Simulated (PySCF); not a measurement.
Work out the structure from these simulated measurements.

Formula: C6H8Si.

| Property | Result |
| --- | --- |
| 1H NMR | chemical shifts (computed TMS as zero) by class: 7.59 (2 H), 7.34 (1 H), 7.33 (2 H), 4.45 (3 H) ppm [GIAO B3LYP/pcSseg-1] |
| 13C NMR | chemical shifts (computed TMS as zero) by class: 142.2 (2 C), 135.8 (1 C), 135.2 (1 C), 134.1 (2 C) ppm [GIAO B3LYP/pcSseg-1] |
| UV, strongest line | among the 10 lowest singlet transitions: S4 at 6.90 eV (180 nm, f = 0.524) [TDDFT wB97X-D/def2-SVPD] |
| Rotational structure | rotational constants A, B, C: 5.351, 1.492, 1.183 GHz [PBE0-D3(BJ)/def2-SVP] |
| Polarisability | 96.4 au [wB97X-D/def2-SVPD] |
| XPS | Si2p3/2 106.5, C1s 289.9, C1s 290.3 (×2), C1s 290.3 (×2), C1s 290.3, Si1s 1846.3 eV [ΔSCF SCAN, pcX-2 on the ionised atom, pcseg-1 elsewhere, spin-free X2C, 2p3/2 from a spin–orbit splitting computed afterwards within the 2p shell] |
| Dipole | 0.91 D [wB97X-D/def2-SVPD] |
| NMR, other nuclei | isotropic shieldings of nuclei other than C and H, by class: 404 (1 Si) ppm [GIAO B3LYP/pcSseg-1] |

Gas-phase values; electronic properties from PySCF, density fitting. Levels stand in brackets. One conformer (not necessarily the lowest) at the PBE0-D3(BJ)/def2-SVP geometry, without solvent, vibrations or thermal averaging. NMR classes are plain means over equivalent atoms (diastereotopic ones count apart unless rotation or inversion swaps them), as if these changed places fast.

Problem. Give a SMILES that accounts for the data.

Solution. 6 carbons fall into 4 classes; from least to most shielded: carbon bonded to 2 C and H (142.2 ppm, 2 C), carbon bonded to 2 C and H (135.8 ppm), carbon bonded to 2 C and Si (135.2 ppm), carbon bonded to 2 C and H (134.1 ppm, 2 C). Hydrogen classes from least to most shielded: 2 H on 2 like atoms (carbon bonded to 2 C and H) (7.59 ppm), 1 H on a carbon bonded to 2 C and H (7.34 ppm), 2 H on 2 like atoms (carbon bonded to 2 C and H) (7.33 ppm), 3 H on a silicon bonded to C and 3 H (4.45 ppm). The other shieldings belong to: 404 ppm, silicon bonded to C and 3 H. The core levels belong to: Si2p3/2 106.5 eV, silicon bonded to C and 3 H; C1s 289.9 eV, carbon bonded to 2 C and Si; C1s 290.3 eV, carbon bonded to 2 C and H; C1s 290.3 eV, carbon bonded to 2 C and H; C1s 290.3 eV, carbon bonded to 2 C and H; Si1s 1846.3 eV, silicon bonded to C and 3 H. The hole state at 289.9 eV has ⟨S²⟩ = 0.84 against 0.75, so that value is less sure. The hole state at 290.3 eV has ⟨S²⟩ = 0.83 against 0.75, so that value is less sure. The hole state at 290.3 eV has ⟨S²⟩ = 0.83 against 0.75, so that value is less sure. The hole state at 290.3 eV has ⟨S²⟩ = 0.83 against 0.75, so that value is less sure. By its constants the optimised geometry is an asymmetric top. Structure: SiPhH3, `c1ccc(cc1)[SiH3]`. Computed isomers that give other values at the same levels: `C#C[SiH]1CC=CC1` (rotational constant A: 4.331 GHz; this holds for the one conformer computed); `C#C[Si](C)(C)C#C` (rotational constant A: 2.313 GHz; this holds for the one conformer computed). The assignments are read from this structure; whether some other isomer fits the data as well wasn't checked.

Time and hardware: 6 timed runs behind this (inputs of 15 atoms) took 24 s to 2.3 min of wall time each (median 74 s), on one thread of AMD EPYC (where recorded). Of these: B3LYP/pcSseg-1 NMR shielding, 24 s; TDDFT wB97X-D/def2-SVPD, 58 s; PBE0-D3(BJ)/def2-SVP geometry optimisation (3 runs), 54 s to 2.3 min each. This isn't a like-for-like benchmark. Some hosts were shared with other jobs.
